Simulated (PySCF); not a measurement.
# Working out the ionisation energy of Bk

Bk [Rn] 5f9 7s2 (high-spin determinant) → Bk⁺ [Rn] 5f9 7s1 (high-spin determinant). Computed with PySCF 2.14 in cc-pwCVTZ-X2C (13s12p10d8f4g1h, 202 functions), with scalar relativity by spin-free X2C-1e. Frozen: [Kr] 4d10 4f14. Energies in hartree (1 hartree = 27.21139 eV):

```csv
part,Bk (lower),Bk⁺ (upper)
UHF,-32069.025354,-32068.841975
MP2 opposite-spin,-1.137791,-1.102834
MP2 same-spin,-0.682449,-0.672430
```

Q: What does Hartree-Fock give?

A: (-32068.841975) − (-32069.025354) = 0.183379 hartree = 4.990 eV.

Q: What do MP2 and SCS-MP2 (6/5 opposite-spin, 1/3 same-spin) give?

A: The opposite-spin parts differ by 0.951 eV and the same-spin parts by 0.273 eV. MP2: 4.990 + (0.951) + (0.273) = 6.214 eV. SCS-MP2: 4.990 + 1.2 × (0.951) + (0.273)/3 = 6.222 eV.

A first-order spin-orbit estimate adds 0.000 eV to MP2 (valence and next inner shell), giving 6.214 eV against 6.198 eV (measured; NIST Atomic Spectra Database, ionization energies).

One determinant can mix LS terms or lose the atom's symmetry, so its energy needn't be that of a pure term.

What remains against the reference includes basis incompleteness, the frozen core and correlation beyond second order.

Of two of the runs behind this (PySCF), the shorter needed 24 s of wall time and the longer 25 s, on one thread of Arm Neoverse V2. The hosts were shared, so the times are rough. Work shared with other runs, such as the integrals, isn't counted.
